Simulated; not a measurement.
Reactions of C2H5NSi (`[SiH3]C1=NC1`).

Program: an electronic-structure code. Geometries: PBE0-D4/def2-TZVP. ΔE: electronic, gas phase. CCSD(T)/CBS adds triple-zeta CCSD(T) − MP2 to the extrapolated MP2 energy (def2 sets, frozen cores). This one scheme is used for every species. def2 core potentials past Kr. For Ge, Se, Te outer-core shells are correlated without core-valence functions, which leaves a few kJ/mol of doubt a bond. Scalar relativity is left out up to krypton. One conformer a species, not always the lowest. Close contacts that the SMILES don't draw, and that count in the energies: O···B 1.68 Å in `BCO`.

Question: Order these by ΔE at CCSD(T)/CBS, lowest first. (An estimate is asked.)
A. `[SiH3]C1=NC1` + `O[SiH2]B(F)F` → `O[SiH2]C1=NC1` + `FB(F)[SiH3]`
B. `[SiH3]C1=NC1` + H₂Te → `[TeH]C1=NC1` + SiH₄
C. `[SiH3]C1=NC1` + `BCO` → `BCO[SiH3]` + `C1=NC1`
D. `[SiH3]C1=NC1` + `[OH][GeH]([F])[F]` → `[F][GeH]([F])[O][SiH3]` + `C1=NC1`
E. `[SiH3]C1=NC1` + `NC(Cl)=[Se]` → `[SiH3]NC(Cl)=[Se]` + `C1=NC1`

Answer: D (-80.8 kJ/mol), C (-67.8 kJ/mol), E (-31.9 kJ/mol), A (-13.1 kJ/mol), B (+24.6 kJ/mol).

Largest T1 diagnostic: 0.016, for `NC(Cl)=[Se]`.

Wall times of runs on species here (3 to 11 atoms): PBE0-D4/def2-TZVP relaxation (14 runs), 1.4 s to 1.7 min each; PBE0-D4/def2-TZVP vibrational analysis (12 runs), 1.5 s to 2.8 min each. They ran on 2 to 4 threads of various AMD EPYC, Arm Neoverse and Intel Xeon processors (where recorded). Some hosts were shared, so the times are rough. The program was a development build.
